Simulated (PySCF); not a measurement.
CH5F2NOSi, SMILES N[Si@](O)(F)CF. Atoms are numbered in the order given.

```xyz
11

N      1.5029    -0.6320     0.5592
Si     0.1785     0.3463     0.1516
O      0.5980     1.4122    -1.0457
F     -0.3592     1.2844     1.3782
C     -1.2672    -0.8077    -0.2346
F     -0.7999    -1.9216    -0.9348
H      2.4621    -0.3061     0.5184
H      1.4247    -1.6346     0.4236
H      0.1396     2.2607    -1.0569
H     -1.7485    -1.1534     0.6984
H     -2.0466    -0.3072    -0.8368
```
Charge 0, spin multiplicity 1.

Geometry: B3LYP-D3(BJ)/def2-SVP. The structure was generated by enumeration; whether it is a known compound was not checked. The values are those of a single conformer.

All values below come from HF/def2-TZVP (PySCF).

ESP charges are fitted to the potential on shells at 1.4 to 2.0 van der Waals radii. Atomic charges (e):

| atom | Mulliken | Löwdin | meta-Löwdin | ESP fit | IAO |
|---|---|---|---|---|---|
| N1 | -0.75 | [?] | -0.78 | -1.12 | -0.91 |
| Si2 | 1.12 | [?] | 1.60 | 1.22 | 1.77 |
| O3 | -0.65 | -0.15 | -0.81 | -0.76 | -0.85 |
| F4 | -0.43 | [?] | -0.58 | -0.42 | -0.60 |
| C5 | -0.08 | -0.36 | -0.14 | -0.29 | -0.24 |
| F6 | -0.32 | 0.01 | -0.38 | -0.21 | -0.38 |
| H7 | 0.26 | 0.16 | 0.25 | 0.44 | 0.28 |
| H8 | 0.28 | 0.17 | 0.25 | 0.40 | 0.29 |
| H9 | 0.35 | [?] | 0.36 | 0.44 | 0.38 |
| H10 | 0.11 | 0.12 | 0.11 | 0.16 | 0.14 |
| H11 | 0.10 | 0.12 | 0.11 | 0.13 | 0.14 |

Problem. Some entries are withheld; supply them. (An estimate is asked for; the answer gives what the named calculation found.)

Solution. 
- N1, Löwdin: -0.24
- Si2, Löwdin: 0.05
- F4, Löwdin: -0.07
- H9, Löwdin: 0.19

Computed Mayer and Wiberg (Löwdin basis) orders of the bonds:
| bond | Mayer | Wiberg |
|---|---|---|
| N1–Si2 | 1.15 | 1.52 |
| Si2–O3 | 1.11 | 1.60 |
| Si2–F4 | 0.93 | 1.55 |
| Si2–C5 | 0.97 | 1.05 |
| C5–F6 | 0.86 | 1.57 |
| N1–H7 | 0.91 | 0.95 |
| N1–H8 | 0.90 | 0.94 |
| O3–H9 | 0.86 | 1.02 |
| C5–H10 | 0.96 | 0.90 |
| C5–H11 | 0.97 | 0.91 |
